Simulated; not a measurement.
Reaction (substitution at a C–O bond): `C[O][In]([OH])[Br]` + `C[Si](O)(O)Br` → `CO[Si](C)(O)Br` + `[OH][In]([OH])[Br]`

Program: an electronic-structure code. Geometries: PBE0-D4/def2-TZVP. ΔE: electronic, gas phase. CCSD(T)/CBS adds triple-zeta CCSD(T) − MP2 to the extrapolated MP2 energy (def2 sets, frozen cores). DFT in def2-TZVPP. def2 core potentials past Kr. For Br, In outer-core shells are correlated without core-valence functions, which leaves a few kJ/mol of doubt a bond. Scalar relativity is left out up to krypton. Each species was taken in one conformer, which may not be the lowest.

```json
{"level": "PBE", "ΔE (kJ/mol)": "-4.8"}
{"level": "MP2/def2-QZVPP", "ΔE (kJ/mol)": "-8.4"}
{"level": "MP2/CBS(def2)", "ΔE (kJ/mol)": "-8.3"}
{"level": "CCSD/CBS(def2)", "ΔE (kJ/mol)": "-7.7"}
```

Question: What does CCSD(T)/CBS give? (Estimate.)

Answer: The calculation gave: -7.5 kJ/mol. The listed levels differ from it by 2.7, -0.9, -0.8, -0.2 kJ/mol.

Largest T1 diagnostic among the species: 0.015.

CCSD(T)/CBS has its own doubt, a few kJ/mol and more with outer-core shells, so smaller differences from it don't rank the levels.

Wall times of runs on species here (6 to 13 atoms): PBE0-D4/def2-TZVPP single point (4 runs), 4.3 to 6 s each on 2 threads, plus one NVIDIA H100 GPU for one of the runs; PBE0-D4/def2-TZVP vibrational analysis, 87 s on one NVIDIA H100 GPU, with 2 threads. The processor was AMD EPYC 7R13. The hosts and some GPUs were shared, and the program was a development build.
